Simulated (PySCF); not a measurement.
H₂BO₂, charge +1, singlet, at a GFN2-xTB geometry (a state made from the parent by changing its charge); HF/3-21G (PySCF).

Here is a job for PySCF.
```python
from pyscf import gto, scf

mol = gto.M(
    atom='''
O     1.14874976    0.11439315   -0.40506239
B     0.00000000    0.00000000   -0.00000000
O    -1.14874976   -0.11439315    0.40506239
H     2.04754253    0.12724680   -0.72918209
H    -2.04754253   -0.12724680    0.72918209
''',
    basis='3-21g',
    charge=1,
    verbose=4,
)

mf = scf.RHF(mol)
mf.damp = 0.5
mf.diis_start_cycle = 5
mf.kernel()
```

**Question.** What does PySCF print? Leave out banner, timings and long lists.

**Answer.** 
```
PySCF version 2.14.0

[INPUT] verbose = 4
[INPUT] num. atoms = 5
[INPUT] num. electrons = 22
[INPUT] charge = 1
[INPUT] spin (= nelec alpha-beta = 2S) = 0
[INPUT] symmetry False subgroup None
[INPUT] Mole.unit = angstrom
[INPUT] Symbol           X                Y                Z      unit          X                Y                Z       unit  Magmom
[INPUT]  1 O      1.148749760000   0.114393150000  -0.405062390000 AA    2.170822432060   0.216171724026  -0.765456980462 Bohr   0.0
[INPUT]  2 B      0.000000000000   0.000000000000   0.000000000000 AA    0.000000000000   0.000000000000   0.000000000000 Bohr   0.0
[INPUT]  3 O     -1.148749760000  -0.114393150000   0.405062390000 AA   -2.170822432060  -0.216171724026   0.765456980462 Bohr   0.0
[INPUT]  4 H      2.047542530000   0.127246800000  -0.729182090000 AA    3.869294610099   0.240461602227  -1.377954445038 Bohr   0.0
[INPUT]  5 H     -2.047542530000  -0.127246800000   0.729182090000 AA   -3.869294610099  -0.240461602227   1.377954445038 Bohr   0.0

nuclear repulsion = 62.3468830126944
number of shells = 19
number of NR pGTOs = 51
number of NR cGTOs = 31
basis = 3-21g
ecp = {}

******** <class 'pyscf.scf.hf.RHF'> ********
method = RHF
initial guess = minao
damping factor = 0.5
level_shift factor = 0
DIIS = <class 'pyscf.scf.diis.CDIIS'>
diis_start_cycle = 5
diis_space = 8
diis_damp = 0
SCF conv_tol = 1e-09
SCF conv_tol_grad = None
SCF max_cycles = 50
direct_scf = True
direct_scf_tol = 1e-13
Set gradient conv threshold to 3.16228e-05
Initial guess from minao.
init E= -175.284481444856
  HOMO = -0.516249922547865  LUMO = 0.0340400792994502  gap/eV = 14.97415
cycle= 1 E= -174.373853070721  delta_E= 0.911  |g|= 0.445  |ddm|= 2.01
  HOMO = -0.656740448649773  LUMO = -0.0106178604008083  gap/eV = 17.58189
cycle= 2 E= -174.409551900371  delta_E= -0.0357  |g|= 0.208  |ddm|= 0.213
  HOMO = -0.734187320540577  LUMO = -0.0310945203435171  gap/eV = 19.13213
cycle= 3 E= -174.41858850341  delta_E= -0.00904  |g|= 0.115  |ddm|= 0.117
  HOMO = -0.772318133965972  LUMO = -0.0391414235993084  gap/eV = 19.95075
cycle= 4 E= -174.421542193596  delta_E= -0.00295  |g|= 0.0667  |ddm|= 0.0685
  HOMO = -0.808270030827628  LUMO = -0.0446314773401517  gap/eV = 20.77966
cycle= 5 E= -174.42309048561  delta_E= -0.00155  |g|= 0.0141  |ddm|= 0.0822
  HOMO = -0.805313423686148  LUMO = -0.0420058746631762  gap/eV = 20.77066
cycle= 6 E= -174.42317014372  delta_E= -7.97e-05  |g|= 0.00386  |ddm|= 0.0177
  HOMO = -0.804482040428697  LUMO = -0.0416927025775053  gap/eV = 20.75656
cycle= 7 E= -174.423177432991  delta_E= -7.29e-06  |g|= 0.0012  |ddm|= 0.00596
  HOMO = -0.804649052364247  LUMO = -0.0417161227563163  gap/eV = 20.76046
cycle= 8 E= -174.423177709649  delta_E= -2.77e-07  |g|= 0.000316  |ddm|= 0.000694
  HOMO = -0.804582490595296  LUMO = -0.0417065411702886  gap/eV = 20.75891
cycle= 9 E= -174.423177755388  delta_E= -4.57e-08  |g|= 1.97e-05  |ddm|= 0.000425
  HOMO = -0.8045909754686  LUMO = -0.0417138915690396  gap/eV = 20.75894
cycle= 10 E= -174.42317775553  delta_E= -1.42e-10  |g|= 4.12e-06  |ddm|= 2.28e-05
  HOMO = -0.8045902145876  LUMO = -0.0417132791933046  gap/eV = 20.75894
Extra cycle  E= -174.423177755538  delta_E= -8.24e-12  |g|= 1.47e-06  |ddm|= 6.12e-06
converged SCF energy = -174.423177755538
```
